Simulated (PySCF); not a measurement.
These 4 structures share the formula C5H3O3 (doublet state). The calculation used PBE0-D3(BJ)/def2-SVP geometry optimisation, gas phase (PySCF). Energies are electronic, without zero-point or thermal terms, for one conformer each. No frequencies were run at this level. Point groups hold within 0.08 Å. The open-shell SCF solutions weren't tested for stability.

Problem. Order them by energy at this level, lowest first, and give relative energies in kcal/mol.
A. `C([O])(c1ccco1)=O` [radical]
B. `[O:1]=[C:2]([OH:3])[c:4]1[c:5][cH:6][cH:7][o:8]1` (doublet state) with O1–C2–O3–H 0°, O1–C2–C4–C5 -179°
C. `[O:1]=[C:2]([OH:3])[c:4]1[cH:5][c:6][o:7][cH:8]1` (doublet state) with O1–C2–O3–H 0°, O1–C2–C4–C5 180°
D. `[O]C(=O)c1ccoc1` [radical]

Solution. D (0.0), A (0.9), C (11.1), B (12.1).

As drawn, the highest has an O–H bond, which the lowest lacks. Neighbours under 5.0 kcal/mol apart ([O]C(=O)c1ccoc1 and [O]C(=O)c1ccco1; O=C(O)c1c[c]oc1 and O=C(O)c1[c]cco1) can change places with a better method, another conformer or zero-point energy.

| SMILES | E (Eh) | E rel (kcal/mol) | dipole (D) | point group | A, B, C (MHz) | ⟨S²⟩ |
| --- | --- | --- | --- | --- | --- | --- |
| [O]C(=O)c1ccoc1 | -417.16829 | 0.0 | 3.70 | Cs | 5716, 1546, 1217 | 0.757 |
| [O]C(=O)c1ccco1 | -417.16688 | 0.9 | 4.61 | Cs | 5677, 1628, 1265 | 0.757 |
| O=C(O)c1c[c]oc1 | -417.15058 | 11.1 | 1.19 | Cs | 5402, 1612, 1241 | 0.764 |
| O=C(O)c1[c]cco1 | -417.14896 | 12.1 | 2.20 | Cs | 5637, 1625, 1261 | 0.763 |

Problem. As an exercise, what shares would exp(−E/RT) give at 500 K from these electronic energies alone (no entropy, no degeneracies)?

Solution. RT = 0.994 kcal/mol: [O]C(=O)c1ccoc1 71.0 %, [O]C(=O)c1ccco1 29.0 %, O=C(O)c1c[c]oc1 under 0.1 %, O=C(O)c1[c]cco1 under 0.1 %.

Run times: 4 timed runs behind this (PBE0-D3(BJ)/def2-SVP geometry optimisation; inputs of 11 atoms) took 51 s to 10 min of wall time each, on one thread (processor not recorded).
